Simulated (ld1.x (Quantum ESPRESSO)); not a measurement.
**PBEsol RRKJ dataset for Cm, fully relativistic all-electron reference.**

The input file (ld1.x (Quantum ESPRESSO) 7.5):

```
&input
   title='Cm', zed=96., rel=2, dft='PBESOL', iswitch=3,
   config='[Rn] 5f6 6d2 7s2 7p0', rel_dist='average',
   nld=7, rlderiv=3.05, eminld=-6.0, emaxld=5.0, deld=0.02
 /
 &inputp
   pseudotype=2, tm=.false., lloc=0,
   nlcc=.true., new_core_ps=.true.,
   file_pseudopw='Cm.UPF', file_wfcaegen='ae.wfc', file_wfcncgen='nc.wfc', file_beta='beta', file_chi='chi'
 /
4
6P  2  1   6.00   0.00  1.90  1.90  0.0
6D  3  2   2.00   0.00  2.80  2.80  0.0
5F  4  3   6.00   0.00  1.55  1.55  0.0
6S  1  0   2.00   0.00  1.35  1.35  0.0
 &test
   configts(1)='5f6 6s2 6p6 6d2 7s2 7p0'
 /
```

Command:

```bash
ld1.x < Cm.in > Cm.out
```

The program printed (shortened: banner, matrices, multipoles, cross overlaps and the repeated all-electron block are left out):

```
[... start of the log left out ...]

      Generating local pot.: lloc=0, matching radius rcloc =   1.3500

      Computing core charge for nlcc:

       r > 0.96 : true rho core
      Core charge pseudized with two Bessel functions
      Integrated core pseudo-charge :  31.95

     Fully relativistic calculation: |psi|^2

     Wfc 6P LC norm =  0.99970631 SC norm =  0.00029365 missing  0.00000003

     Wfc 6P LC norm =  0.99978328 SC norm =  0.00021637 missing  0.00000035

     Wfc 6D LC norm =  0.99991593 SC norm =  0.00008403 missing  0.00000004

     Wfc 6D LC norm =  0.99992800 SC norm =  0.00006786 missing  0.00000414

     Wfc 5F LC norm =  0.99955689 SC norm =  0.00044311 missing  0.00000000

     Wfc 5F LC norm =  0.99957665 SC norm =  0.00042315 missing  0.00000020

      Wfc   6P  rcut= 1.888  Estimated cut-off energy=       50.93 Ry
      This function has    0 nodes for 0 < r <    1.888

      Wfc   6P  rcut= 1.888  Estimated cut-off energy=       50.05 Ry
     l=   1 Node at 0.39579923
      This function has    1 nodes for 0 < r <    1.888

 %%%%%%%%%%%%%%%%%%%%%%%%%%%%%%%%%%%%%%%%%%%%%%%%%%%%%%%%%%%%%%%%%%%%%%%%%%%%%%
     Error in routine compute_phi (1):
     phi has nodes before r_c
 %%%%%%%%%%%%%%%%%%%%%%%%%%%%%%%%%%%%%%%%%%%%%%%%%%%%%%%%%%%%%%%%%%%%%%%%%%%%%%

     stopping ...
```

The run stopped because the RRKJ expansion in Bessel functions gave a pseudo-wave with a node inside its radius.

The run took about 0.29 s on one core of a shared server CPU.
